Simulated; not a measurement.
Other settings, tried on RhCl tetraphenylporphyrin (C44H28ClN4Rh).

```yaml
crystal:
  periodic: [false, false, false]
  atoms:
    - {symbol: C, position_ang: [6.734325, -3.889113, -0.015648]}
    - {symbol: C, position_ang: [6.128604, -3.539109, -1.232684]}
    - {symbol: C, position_ang: [4.913800, -2.837222, -1.238355]}
    - {symbol: C, position_ang: [4.291511, -2.477663, -0.025984]}
    - {symbol: C, position_ang: [4.905284, -2.832255, 1.191895]}
    - {symbol: C, position_ang: [6.120360, -3.534196, 1.195929]}
    - {symbol: C, position_ang: [2.996042, -1.729899, -0.035380]}
    - {symbol: C, position_ang: [3.050026, -0.327484, -0.044703]}
    - {symbol: C, position_ang: [4.278284, 0.437259, -0.041370]}
    - {symbol: C, position_ang: [3.923656, 1.760420, -0.041225]}
    - {symbol: C, position_ang: [2.477651, 1.808624, -0.044414]}
    - {symbol: N, position_ang: [1.963226, 0.526054, -0.066274]}
    - {symbol: C, position_ang: [1.729786, 2.996279, -0.035221]}
    - {symbol: C, position_ang: [2.477884, 4.291747, -0.024714]}
    - {symbol: C, position_ang: [2.837951, 4.914884, -1.236450]}
    - {symbol: C, position_ang: [3.541781, 6.128588, -1.229645]}
    - {symbol: C, position_ang: [3.892566, 6.732610, -0.012014]}
    - {symbol: C, position_ang: [3.536990, 6.117819, 1.198974]}
    - {symbol: C, position_ang: [2.833029, 4.903934, 1.193856]}
    - {symbol: C, position_ang: [0.327392, 3.050433, -0.044522]}
    - {symbol: C, position_ang: [-0.437197, 4.278712, -0.041672]}
    - {symbol: C, position_ang: [-1.760416, 3.924047, -0.040954]}
    - {symbol: C, position_ang: [-1.808483, 2.478022, -0.043546]}
    - {symbol: N, position_ang: [-0.525971, 1.963564, -0.065512]}
    - {symbol: C, position_ang: [-2.996084, 1.730252, -0.033985]}
    - {symbol: C, position_ang: [-4.291482, 2.478320, -0.026235]}
    - {symbol: C, position_ang: [-4.906581, 2.833021, 1.190900]}
    - {symbol: C, position_ang: [-6.122195, 3.533958, 1.193549]}
    - {symbol: C, position_ang: [-6.735457, 3.887847, -0.018723]}
    - {symbol: C, position_ang: [-6.128409, 3.537773, -1.235078]}
    - {symbol: C, position_ang: [-4.913043, 2.836806, -1.239212]}
    - {symbol: C, position_ang: [-3.049965, 0.327874, -0.042446]}
    - {symbol: C, position_ang: [-4.278197, -0.436776, -0.039374]}
    - {symbol: C, position_ang: [-3.923728, -1.759957, -0.040355]}
    - {symbol: C, position_ang: [-2.477795, -1.808269, -0.044014]}
    - {symbol: N, position_ang: [-1.963187, -0.525742, -0.064885]}
    - {symbol: C, position_ang: [-1.730032, -2.995912, -0.035329]}
    - {symbol: C, position_ang: [-2.478671, -4.290949, -0.027300]}
    - {symbol: C, position_ang: [-2.828942, -4.907740, 1.190234]}
    - {symbol: C, position_ang: [-3.531545, -6.122415, 1.193760]}
    - {symbol: C, position_ang: [-3.891715, -6.732855, -0.018043]}
    - {symbol: C, position_ang: [-3.546491, -6.123837, -1.234826]}
    - {symbol: C, position_ang: [-2.843830, -4.909469, -1.239892]}
    - {symbol: C, position_ang: [-0.327733, -3.049870, -0.043895]}
    - {symbol: C, position_ang: [0.436891, -4.278166, -0.041488]}
    - {symbol: C, position_ang: [1.760131, -3.923684, -0.041895]}
    - {symbol: C, position_ang: [1.808435, -2.477694, -0.044451]}
    - {symbol: N, position_ang: [0.525895, -1.963072, -0.065361]}
    - {symbol: H, position_ang: [7.687398, -4.439756, -0.011816]}
    - {symbol: H, position_ang: [6.605405, -3.814329, -2.186000]}
    - {symbol: H, position_ang: [4.435059, -2.560637, -2.190087]}
    - {symbol: H, position_ang: [4.419405, -2.551751, 2.138739]}
    - {symbol: H, position_ang: [6.590965, -3.805761, 2.153283]}
    - {symbol: H, position_ang: [5.282181, 0.000459, -0.041721]}
    - {symbol: H, position_ang: [4.574700, 2.640631, -0.041499]}
    - {symbol: H, position_ang: [2.560593, 4.437685, -2.188742]}
    - {symbol: H, position_ang: [3.818082, 6.605309, -2.182660]}
    - {symbol: H, position_ang: [4.444272, 7.685062, -0.007117]}
    - {symbol: H, position_ang: [3.809932, 6.587113, 2.156609]}
    - {symbol: H, position_ang: [2.551481, 4.417392, 2.140044]}
    - {symbol: H, position_ang: [-0.000580, 5.282726, -0.042527]}
    - {symbol: H, position_ang: [-2.640753, 4.574934, -0.041097]}
    - {symbol: H, position_ang: [-4.421135, 2.553103, 2.138145]}
    - {symbol: H, position_ang: [-6.593824, 3.805707, 2.150336]}
    - {symbol: H, position_ang: [-7.688882, 4.437874, -0.015687]}
    - {symbol: H, position_ang: [-6.604081, 3.812271, -2.189172]}
    - {symbol: H, position_ang: [-4.433445, 2.560127, -2.190445]}
    - {symbol: H, position_ang: [-5.281932, 0.000299, -0.038861]}
    - {symbol: H, position_ang: [-4.574794, -2.640119, -0.040559]}
    - {symbol: H, position_ang: [-2.544573, -4.424377, 2.137241]}
    - {symbol: H, position_ang: [-3.799709, -6.595437, 2.150855]}
    - {symbol: H, position_ang: [-4.442879, -7.685618, -0.014446]}
    - {symbol: H, position_ang: [-3.826134, -6.597503, -2.188432]}
    - {symbol: H, position_ang: [-2.571010, -4.428116, -2.191348]}
    - {symbol: H, position_ang: [-0.000224, -5.281928, -0.042153]}
    - {symbol: H, position_ang: [2.640282, -4.574850, -0.042990]}
    - {symbol: Rh, position_ang: [-0.000034, 0.000188, 0.037666]}
    - {symbol: Cl, position_ang: [0.000479, 0.001307, 2.318919]}
basis:
  gaussian: {orbitals: STO-3G}
hamiltonian: {xc: {name: B2PLYP}}
scf: {omitted_lower_state_checks: [starts]}
output: {forces: true}
```

```sh
$ dft run in.yaml --threads 4 --pin off --events-out ev --progress --plain --max-ram 66560MiB --backend cuda --devices 0, --max-vram 37GiB
```

It prints (some lines left out):

```
Functional definition: B2PLYP
4324 factors; integrals over basis functions are off by at most 3.1e-4 eV
mean field evaluation 1: about -189968.2107 eV, gradient 3.6e1 eV
mean field evaluation 2: about -189968.8680 eV, gradient 3.5e1 eV
mean field evaluation 4: about -189973.9941 eV, gradient 9.9e0 eV
mean field evaluation 8: about -189974.2923 eV, gradient 3.1e-1 eV
mean field evaluation 16: about -189974.2934 eV, gradient 7.6e-4 eV
mean field -189974.29340254 eV, -6981.4265133425 hartree, gradient 6.1e-6 eV, S^2 0.000000; 0 other end points of the search recorded, 0 dependent functions left out; unrestricted orbitals would lower it
67 core orbitals not correlated: weight in the atoms' cores, before any rotation towards them, 1.000 or more for the frozen orbitals, at most 0.000 for the correlated occupied ones
reference -189974.29388339 eV, -6981.4265310133 hartree; 124, 124 occupied and 113, 113 virtual orbitals, 4324 factors
second order -104.84513779 eV of doubles, -0.00000000 eV of singles
Total energy: -190002.60207060 eV, -6982.4668377051 hartree
Atom 0 force     0.409618    -0.235450     0.001107 eV/Å
Atom 1 force     0.193165    -0.110738    -0.445215 eV/Å
Atom 2 force    -0.124478     0.072530    -0.425109 eV/Å
Atom 3 force     0.587647    -0.343548     0.014141 eV/Å
Atom 4 force    -0.130266     0.075030     0.420778 eV/Å
Atom 5 force     0.193421    -0.111393     0.443308 eV/Å
Atom 6 force    -0.366909     0.215972    -0.009615 eV/Å
Atom 7 force     1.108299    -1.062689    -0.037505 eV/Å
Atom 8 force     0.748593     0.513129    -0.005804 eV/Å
Atom 9 force     0.910609    -0.068326    -0.005133 eV/Å
Atom 10 force     0.426857     1.478016    -0.039246 eV/Å
Atom 11 force    -3.629816    -0.972255    -0.110896 eV/Å
Atom 12 force    -0.212137    -0.362093    -0.008225 eV/Å
Atom 13 force     0.339457     0.582457     0.014764 eV/Å
Atom 14 force    -0.070004    -0.124291    -0.426302 eV/Å
Atom 15 force     0.108315     0.191457    -0.444705 eV/Å
Atom 16 force     0.237217     0.408627     0.000724 eV/Å
Atom 17 force     0.110540     0.196317     0.444907 eV/Å
Atom 18 force    -0.073583    -0.132914     0.417237 eV/Å
Atom 19 force     1.070307     1.106759    -0.039565 eV/Å
Atom 20 force    -0.519565     0.750758    -0.003844 eV/Å
Atom 21 force     0.072015     0.909557    -0.006557 eV/Å
Atom 22 force    -1.477166     0.429608    -0.039815 eV/Å
Atom 23 force     0.969426    -3.629044    -0.112010 eV/Å
Atom 24 force     0.367642    -0.210462    -0.010224 eV/Å
Atom 25 force    -0.587606     0.335839     0.018049 eV/Å
Atom 26 force     0.131161    -0.075736     0.422551 eV/Å
Atom 27 force    -0.194518     0.113186     0.442772 eV/Å
Atom 28 force    -0.409130     0.235605     0.001415 eV/Å
Atom 29 force    -0.189916     0.111059    -0.444234 eV/Å
Atom 30 force     0.124597    -0.071909    -0.428374 eV/Å
Atom 31 force    -1.107845     1.061367    -0.041946 eV/Å
Atom 32 force    -0.750320    -0.512525    -0.004562 eV/Å
Atom 33 force    -0.911820     0.068883    -0.004012 eV/Å
Atom 34 force    -0.424742    -1.472620    -0.039083 eV/Å
Atom 35 force     3.626608     0.973615    -0.111971 eV/Å
Atom 36 force     0.206708     0.368486    -0.011949 eV/Å
Atom 37 force    -0.339441    -0.586489     0.017506 eV/Å
Atom 38 force     0.077642     0.126862     0.424219 eV/Å
Atom 39 force    -0.110708    -0.194533     0.442972 eV/Å
Atom 40 force    -0.235588    -0.408714     0.000278 eV/Å
Atom 41 force    -0.112948    -0.191288    -0.444304 eV/Å
Atom 42 force     0.071834     0.126873    -0.425857 eV/Å
Atom 43 force    -1.058131    -1.109132    -0.040362 eV/Å
Atom 44 force     0.514478    -0.748816    -0.006268 eV/Å
Atom 45 force    -0.070481    -0.912109    -0.004714 eV/Å
Atom 46 force     1.473904    -0.427192    -0.038876 eV/Å
Atom 47 force    -0.973390     3.627119    -0.111709 eV/Å
Atom 48 force    -0.122423     0.070831     0.002343 eV/Å
Atom 49 force    -0.054375     0.030454     0.122442 eV/Å
Atom 50 force     0.091360    -0.052793     0.087787 eV/Å
Atom 51 force     0.084149    -0.047925    -0.077049 eV/Å
Atom 52 force    -0.052661     0.029474    -0.118361 eV/Å
Atom 53 force    -0.079313     0.043370     0.008029 eV/Å
Atom 54 force    -0.047626    -0.077298     0.008297 eV/Å
Atom 55 force     0.053895     0.089722     0.088813 eV/Å
Atom 56 force    -0.031617    -0.051015     0.122688 eV/Å
Atom 57 force    -0.069159    -0.123359     0.001812 eV/Å
Atom 58 force    -0.032576    -0.053470    -0.118154 eV/Å
Atom 59 force     0.050511     0.084707    -0.075776 eV/Å
Atom 60 force    -0.042492    -0.081292     0.008303 eV/Å
Atom 61 force     0.077973    -0.047286     0.007809 eV/Å
Atom 62 force    -0.085822     0.048776    -0.076244 eV/Å
Atom 63 force     0.052602    -0.029741    -0.117856 eV/Å
Atom 64 force     0.122017    -0.070966     0.001093 eV/Å
Atom 65 force     0.052104    -0.030300     0.124004 eV/Å
Atom 66 force    -0.090157     0.051935     0.086774 eV/Å
Atom 67 force     0.077359    -0.043858     0.007727 eV/Å
Atom 68 force     0.046812     0.076822     0.007269 eV/Å
Atom 69 force    -0.048034    -0.085547    -0.077582 eV/Å
Atom 70 force     0.029140     0.052652    -0.117351 eV/Å
Atom 71 force     0.070618     0.122139     0.001403 eV/Å
Atom 72 force     0.031374     0.053337     0.123347 eV/Å
Atom 73 force    -0.051859    -0.091208     0.086080 eV/Å
Atom 74 force     0.044322     0.078763     0.007977 eV/Å
Atom 75 force    -0.077870     0.048454     0.008555 eV/Å
Atom 76 force     0.001897     0.000447     1.021819 eV/Å
Atom 77 force     0.000299    -0.000669    -0.354735 eV/Å
Dipole moment:    -0.000193    -0.000344    -0.875243 e Å
Checks for a lower state left out: starts
```

It took 19 s on 4 threads of AMD EPYC 7R13 on a shared host and a share (37 GiB) of an NVIDIA H100 80GB HBM3, peak host memory 4.8 GiB.

Correlated methods freeze 67 core orbitals; core or outer-core shells of Rh are correlated, in sets that lack core-valence functions. The restricted singlet is unstable: a solution with broken spin symmetry lies lower.
